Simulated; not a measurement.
Reaction (formal exchange of groups at the Sn–O bond): `[F][SnH2][O]C(F)(F)F` + `FC(F)I` → `[F][SnH2][I]` + `FC(F)OC(F)(F)F`

Calculated with an electronic-structure code (gas phase, PBE0-D4/def2-TZVP geometries, no zero-point term in ΔE). CCSD(T)/CBS is the MP2 limit (def2-TZVPP, def2-QZVPP) plus CCSD(T) − MP2 in def2-TZVPP, frozen cores. Functionals use def2-TZVPP. B3LYP here is the variant with VWN-RPA as its local correlation; programs differ in this. def2 core potentials past Kr. For I, Sn outer-core shells are correlated without core-valence functions, which leaves a few kJ/mol of doubt a bond. Each species was taken in one conformer, which may not be the lowest.

| level | ΔE (kJ/mol) |
| --- | --- |
| PBE-D4 | -69.6 |
| r2SCAN-D4 | -78.4 |
| ωB97X-V | -81.6 |
| ωB97M-V | -81.6 |
| PBE0 | -86.5 |
| B3LYP | -74.3 |
| SCS-MP2/def2-TZVPP | -74.8 |
| HF/CBS(def2) | -108.2 |

Q: What does CCSD(T)/CBS give? (Best estimate.)

A: the program gave: -77.4 kJ/mol. The listed levels differ from it by 7.8, -1.0, -4.2, -4.2, -9.1, 3.1, 2.6, -30.8 kJ/mol.

Largest T1 diagnostic among the species: 0.013.

In def2-TZVPP, CCSD(T) changes the Hartree–Fock value by +32.9 kJ/mol (the triples alone add +4.8 kJ/mol) and MP2 changes it by +32.5 kJ/mol. From PBE to PBE0 (25 % exact exchange), in def2-TZVPP and without D4, ΔE moves by −16.1 kJ/mol.

CCSD(T)/CBS has its own doubt, a few kJ/mol and more with outer-core shells, so smaller differences from it don't rank the levels.

Wall-clock times of runs on species here (5 to 9 atoms): PBE-D4/def2-TZVPP single point (4 runs), 1.4 to 5.5 s each; r2SCAN-D4/def2-TZVPP single point (4 runs), 2.3 to 9 s each; wB97M-V/def2-TZVPP single point (4 runs), 5.5 to 28 s each; PBE0-D4/def2-TZVP vibrational analysis (2 runs), 48 to 79 s each. They ran on 2 threads of AMD EPYC 7R13 (where recorded). Some hosts were shared, and the program was a development build.
